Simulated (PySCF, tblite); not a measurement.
Isomers of CH11ClN2Si4, one GFN2-xTB conformer each. Single-point energies are computed at PBE0/pcSseg-1 (PySCF, gas phase, no added dispersion term), electronic only.

**Question.** Rank them by PBE0/pcSseg-1 energy, lowest first (kJ/mol).
A. `[SiH3:1][N:2]1[CH2:3][SiH2:4][N:5]([SiH2:6][Cl:7])[SiH2:8]1` with Si4–N5–Si6–Cl7 -4°
B. `[Cl:1][SiH2:2][N:3]1[SiH2:4][CH2:5][NH:6][SiH2:7][SiH2:8]1` with Cl1–Si2–N3–Si4 64°, Si2–N3–Si4–C5 151°, N3–Si4–C5–N6 59°, Si4–C5–N6–Si7 -60°, C5–N6–Si7–Si8 40°

**Answer.** A (0.0), B (51.9).

As drawn, the higher has an N–H bond and an Si–Si bond, which the lower lacks. GFN2-xTB itself gives, in the same order: 0.0, 136.0. Both levels put the same isomer lowest.

**Question.** Which frontier levels, dipoles and rotational constants go with these structures?

**Answer.** 
```
                           SMILES  HOMO (eV, PBE0/pcSseg-1)  LUMO (eV)  dipole (D)       A, B, C (MHz)
[SiH3]N1C[SiH2]N([SiH2]Cl)[SiH2]1                     -7.05      -0.15        1.44  2405, 435.0, 375.9
  Cl[SiH2]N1[SiH2]CN[SiH2][SiH2]1                     -6.78      -0.88        2.42  1707, 507.5, 430.5
```

**Question.** What happens when harmonic zero-point energies from GFN2-xTB frequencies are added?

**Answer.** 
```tsv
SMILES	ZPE (kJ/mol)	electronic (kJ/mol)	with ZPE (kJ/mol)
[SiH3]N1C[SiH2]N([SiH2]Cl)[SiH2]1	300.7	0.0	0.0
Cl[SiH2]N1[SiH2]CN[SiH2][SiH2]1	307.4	51.9	58.6
```

The zero-point energies span 6.7 kJ/mol. The order is unchanged.

Wall-clock times with 19 atoms in the input: PBE0/pcSseg-1 NMR shielding in PySCF (2 runs), 55 to 65 s each. They ran on one thread of Arm Neoverse V1. The hosts were shared with other jobs, which can slow a run.
